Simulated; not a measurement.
Reactions of C2H6FISi, SMILES `FC[SiH2]CI`.

Isolated molecules relaxed with PBE0-D4/def2-TZVP; ΔE leaves out vibrations. CCSD(T)/CBS adds triple-zeta CCSD(T) − MP2 to the extrapolated MP2 energy (def2 sets, frozen cores). This one scheme is used for every species, atoms too. Double bonds are as drawn, so ΔE can hold a change between cis and trans. Functionals use def2-TZVPP. No spin–orbit coupling; open shells (•) take unrestricted orbitals. Spin–orbit coupling would lower the free atoms: a little for C, F, Si; strongly for I. def2 core potentials past Kr. Bonds to Br, I are less sure, by a few kJ/mol each and by 10 to 20 or more in all where they break to atoms, as the def2 sets lack core-valence functions. Scalar relativity is left out up to krypton. One conformer a species, not always the lowest.

```tsv
reaction	B2PLYP (kJ/mol)	r2SCAN-D4 (kJ/mol)
`FC[SiH2]CI` + HBr → `FC[SiH2]CBr` + HI	13	14
`FC[SiH2]CI` + `O=CCO` → `O=CCOCF` + `[SiH3]CI`	27	30
`FC[SiH2]CI` → `FC[SiH2]I` + `[CH2]` (triplet)	338	322
`FC[SiH2]CI` → `C[SiH](I)CF`	-143	-149
`FC[SiH2]CI` + CH₃SH → `FC[SiH2]CS` + `CI`	1	1
`FC[SiH2]CI` → `FCCI` + `[SiH2]`	234	261
`FC[SiH2]CI` + `F/C=C/C(F)(F)F` → `FC/C(F)=C\C(F)(F)F` + `[SiH3]CI`	14	13
`FC[SiH2]CI` → 2 C• + F• + 6 H• + I• + Si•	3663	3718
`FC[SiH2]CI` + `CF` → `FCCI` + `FC[SiH3]`	25	27
```

(1) Give the CCSD(T)/CBS values in the same order. (Estimate.)

Largest T1 diagnostic: 0.014, for `[SiH2]`.

Answers

(1) The calculation gave: 20, 32, 351, -142, 4, 242, 16, 3726, 29 kJ/mol.

Wall times of runs on species here (2 to 12 atoms): PBE0-D4/def2-TZVPP single point (19 runs), 0.25 to 9.5 s each on 2 to 4 threads, plus one NVIDIA H100 GPU for one of the runs; PBE0-D4/def2-TZVP vibrational analysis (13 runs), 0.9 s to 2.1 min each on 2 to 4 threads, plus one NVIDIA H100 GPU for 2 of the runs. They ran on various AMD EPYC, Arm Neoverse and Intel Xeon processors (where recorded). Some hosts and some GPUs were shared, and the program was a development build.
